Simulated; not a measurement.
The numbers below are computed, except where a source is named.
Trend from Sc to Lr: ionisation energy by Delta-SCF between NIST ground configurations, and size. Code: a radial shooting solver on a logarithmic mesh with Libxc functionals. Model: Dirac Kohn-Sham, LDA (Slater exchange, Perdew-Wang correlation), spin-unpolarised, spherical densities, point nucleus; open shells fill j = l - 1/2 first.

species,configuration,configuration of the ion,IE (eV),NIST (eV),kind,outermost,<r> outermost (bohr),r at 0.001 e/bohr^3 (bohr)
Sc,[Ar] 3d1 4s2,[Ar] 3d1 4s1,7.059,6.561,exp.,4s1/2,3.69,4.95
Lu,[Xe] 4f14 5d1 6s2,[Xe] 4f14 6s2,5.684,5.426,exp.,6s1/2,3.62,5.03
Lr,[Rn] 5f14 7s2 7p1,[Rn] 5f14 7s2,4.864,4.96,exp.,7p1/2,4.44,5.19

Reference values: NIST Atomic Spectra Database (exp. = measured, semi-emp. = semi-empirical, theory = theoretical value adopted there). Spin polarisation and multiplet splitting are left out, so open shells lie too high by an amount that depends on their filling.

Beside tabulated values, note that spin-unpolarised runs miss the spin-polarisation part of the exchange energy of open shells.

Time and hardware: 6 timed runs behind this took 0.1 to 0.27 s of wall time each (median 0.22 s), on one thread (processor not recorded).
